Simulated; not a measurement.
Values are calculated unless marked as measured or tabulated.
The flerovium ion Fl8+ is in [Rn] 5f14 6d6. Code: a radial shooting solver on a logarithmic mesh with Libxc functionals. Model: scalar-relativistic Kohn-Sham, r2SCAN, spin-polarised, spherical densities, finite nucleus; meta-GGA in the generalised Kohn-Sham scheme; Fermi nuclear charge, rms radius of each element as measured or else 0.836 A^(1/3) + 0.57 fm. Open shells are filled with parallel spins first. One electron is removed from 6p, 5f, 6d, 6s in turn, with full relaxation. Which removal costs least, and what does each cost?

Answer. 6d 121.32 eV; 6p 191.23 eV; 5f 221.08 eV; 6s 281.29 eV. The 6d electron leaves first.

Run times: 5 timed runs behind this needed 0.41 to 0.45 s of wall time each (median 0.42 s), on one thread (processor not recorded).
